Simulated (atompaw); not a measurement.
## Logarithmic derivatives: Nb (Z = 41), PAW (atompaw)

- Element: Nb (Z = 41)
- Generator: atompaw 4.2.0.5
- Type: PAW
- Functional: PBEsol
- Relativity: scalar-relativistic
- Frozen core: [Ar] 3d10
- Valence charge: 13
- Reference configuration: 4s2 4p6 4d4 5s1 5p0
- Partial waves: 4s (bound): rc 1.50 bohr; 5s (bound): rc 1.80 bohr; 4p (bound): rc 2.00 bohr; 5p (bound, empty): rc 2.70 bohr; 4d (bound): rc 2.70 bohr; 4d channel at 0.2 Ry: rc 2.70 bohr
- Local potential: troulliermartins scheme with l = 3 at -0.5 Ry, radius 1.85 bohr
- Core correction: smooth core density matched at 2.00 bohr
- Augmentation charge: besselshape compensation charge, radius 2.20 bohr; PAW radius 2.70 bohr; waves and projectors: custom polynom2 7 10 vanderbiltortho

The phase is arctan(r·u′/u) with u = r·R(r), unwrapped; energies in Ry, scanned from -6 to 5 Ry. A pole is an energy at which the radial function vanishes at the test radius. The pseudo phase is shifted by a multiple of π to meet the all-electron one at the reference energy, and phase errors are pseudo minus all-electron; the curves can meet again beyond the range given. Levels narrower than the energy grid can be missing from the lists of poles.

Problem. For each channel, where are the poles, and over which energies does the pseudopotential scatter like the atom?

Solution.

| channel | radius (bohr) | reference energy (Ry) | poles, all-electron | poles, pseudo | unbroken range about the reference energy with phases within 0.05 rad | phase error 1 Ry above the reference energy (rad) |
| --- | --- | --- | --- | --- | --- | --- |
| s | 2.70 | -0.29 | -4.25, 2.56 | -4.25, 2.56 | the whole range | +0.000 |
| p | 2.70 | -0.08 | -2.43, 3.74 | -2.43, 1.93 | below 0.5 | -0.256 |
| d | 2.70 | -0.22 | 0.33 | 0.33 | the whole range | +0.000 |

Phases in the p channel:

| E (Ry) | all-electron | pseudo |
| --- | --- | --- |
| -6.00 | 1.409 | 1.405 |
| -5.52 | 1.400 | 1.396 |
| -5.04 | 1.390 | 1.385 |
| -4.56 | 1.377 | 1.371 |
| -4.08 | 1.359 | 1.354 |
| -3.60 | 1.333 | 1.327 |
| -3.12 | 1.276 | 1.268 |
| -2.64 | 0.215 | 0.187 |
| -2.16 | -1.722 | -1.726 |
| -1.68 | -1.801 | -1.806 |
| -1.20 | -1.860 | -1.865 |
| -0.72 | -1.935 | -1.938 |
| -0.24 | -2.058 | -2.058 |
| 0.24 | -2.315 | -2.321 |
| 0.72 | -2.993 | -3.141 |
| 1.20 | -3.932 | -4.210 |
| 1.68 | -4.339 | -4.596 |
| 2.16 | -4.508 | -4.806 |
| 2.64 | -4.599 | -5.051 |
| 3.12 | -4.658 | -5.672 |
| 3.60 | -4.701 | -6.939 |
| 4.08 | -4.737 | -7.414 |
| 4.56 | -4.771 | -7.581 |

Timing: the atompaw run behind this needed 4.7 s of wall time on one thread (processor not recorded).
